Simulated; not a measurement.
Reactions of CH₉InSi₂, SMILES `[SiH3][SiH2][CH2][InH2]`.

Gas-phase electronic energies from the program, PBE0-D4/def2-TZVP geometries. CCSD(T)/CBS is the MP2 limit (def2-TZVPP, def2-QZVPP) plus CCSD(T) − MP2 in def2-TZVPP, frozen cores. This one scheme is used for every species. DFT in def2-TZVPP. Triplets are unrestricted, without spin–orbit coupling. Elements past krypton have def2 core potentials. For Ge, In outer-core shells are correlated without core-valence functions, which leaves a few kJ/mol of doubt a bond. Scalar relativity is left out up to krypton. Each species was taken in one conformer, which may not be the lowest. Close contacts that the SMILES don't draw, and that count in the energies: In···F 2.49 Å in `CC(F)[SiH2][CH2][InH2]`.

| reaction | B2PLYP (kcal/mol) |
| --- | --- |
| `[SiH3][SiH2][CH2][InH2]` + `CCF` → `CC(F)[SiH2][CH2][InH2]` + SiH₄ | -1.7 |
| `[SiH3][SiH2][CH2][InH2]` + `BN` → `BN[SiH2][SiH3]` + `[CH3][InH2]` | -6.3 |
| `[SiH3][SiH2][CH2][InH2]` → `[CH2]` (triplet) + `[SiH3][SiH2][InH2]` | 99.5 |
| `[SiH3][SiH2][CH2][InH2]` → `[SiH3][CH2][InH2]` + `[SiH2]` | 54.9 |
| `[SiH3][SiH2][CH2][InH2]` + `C=O` → `O=C[SiH2][CH2][InH2]` + SiH₄ | 2.1 |
| `[SiH3][SiH2][CH2][InH2]` + H₂O → `O[SiH2][SiH3]` + `[CH3][InH2]` | -18.2 |
| `[SiH3][SiH2][CH2][InH2]` + `[OH][GeH3]` → `[GeH3][O][CH2][InH2]` + `[SiH3][SiH3]` | 27.0 |
| `[SiH3][SiH2][CH2][InH2]` + BH₃ → `B[SiH2][CH2][InH2]` + SiH₄ | 4.5 |
| `[SiH3][SiH2][CH2][InH2]` + NH₃ → `N[CH2][InH2]` + `[SiH3][SiH3]` | 24.4 |
| `[SiH3][SiH2][CH2][InH2]` + `BN[SiH2]Cl` → `BN([SiH2][SiH3])[SiH2]Cl` + `[CH3][InH2]` | -6.3 |

Task: Give the CCSD(T)/CBS values in the same order. (Best estimate.)

Result: Computed: -1.8, -2.9, 105.0, 58.7, 5.1, -12.5, 31.3, 5.5, 28.6, -4.4 kcal/mol.

Largest T1 diagnostic: 0.015, for `C=O`.

Wall-clock times of runs on species here (3 to 16 atoms): PBE0-D4/def2-TZVPP single point (24 runs), 0.2 to 6.5 s each on 2 to 4 threads, plus one NVIDIA H100 GPU for 3 of the runs; PBE0-D4/def2-TZVP vibrational analysis (21 runs), 0.8 s to 4.2 min each on 2 to 4 threads, plus one NVIDIA H100 GPU for one of the runs. They ran on various AMD EPYC, Arm Neoverse and Intel Xeon processors (where recorded). Some hosts and some GPUs were shared, and the program was a development build.
